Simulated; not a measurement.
Spin states of disiloxane, started from a rough parent molecule geometry. Each multiplicity (1, 3) was relaxed separately from this start (or a copy with other small noise):

```xyz
9

Si     1.5657    -0.2733     0.0985
O     -0.0499    -0.0980    -0.2386
Si    -1.5791     0.2612    -0.0843
H      2.1134    -0.9540    -1.1529
H      2.1562     1.0042     0.3369
H      1.7230    -1.1733     1.2351
H     -2.1127    -0.4303     1.0522
H     -2.1823    -0.1118    -1.3447
H     -1.6343     1.7753     0.0978
```

Charge 0. Energies are electronic, without zero-point terms. Runs at multiplicity 5 are not shown (unconverged, doubtful or too high), so this orders the listed states alone. The multiplicity alone is fixed; the spatial state is the one that the search reached.

Results with PBE0/def2-TZVP (unrestricted):

```json
[
 {"state": "singlet", "ΔE (kcal/mol)": "0.0", "<S²>": "0.00", "point group": "Cs", "bonding": "same bonds", "Hessian": "minimum"},
 {"state": "triplet", "ΔE (kcal/mol)": "92.5", "<S²>": "2.00", "point group": "C1", "bonding": "separated H5OSi2 + H (closest contact H···H 3.5 Å), [H].[SiH2]O[SiH3]", "Hessian": "not proven a minimum (small imaginary modes left: 15i cm⁻¹)"}
]
```

- singlet: Distances (Å): Si1–O2 1.634, Si1–H4 1.483, Si1–H5 1.487, Si1–H6 1.487, O2–Si3 1.634, Si3–H7 1.487, Si3–H8 1.483, Si3–H9 1.487; angles (°): O2–Si1–H4 108.3, O2–Si1–H5 110.2, O2–Si1–H6 110.2, H4–Si1–H5 109.6, H4–Si1–H6 109.6, H5–Si1–H6 108.9, Si1–O2–Si3 148.6, O2–Si3–H7 110.2 (the first ones only).
- triplet: Bonds (Å): Si1–O2 1.638, Si1–H4 1.485, Si1–H5 1.486, Si1–H6 1.482, O2–Si3 1.636, Si3–H7 1.490, Si3–H9 1.494; angles (°): O2–Si1–H4 109.9, O2–Si1–H5 110.2, O2–Si1–H6 108.1, H4–Si1–H5 109.2, H4–Si1–H6 109.7, H5–Si1–H6 109.7, Si1–O2–Si3 147.8, O2–Si3–H7 107.9 (the first ones only); closest contact between the pieces: H4···H8 3.52.

triplet: Which piece holds the spin is not read from the run.
triplet: Distances between the pieces and their soft modes are only loosely converged.
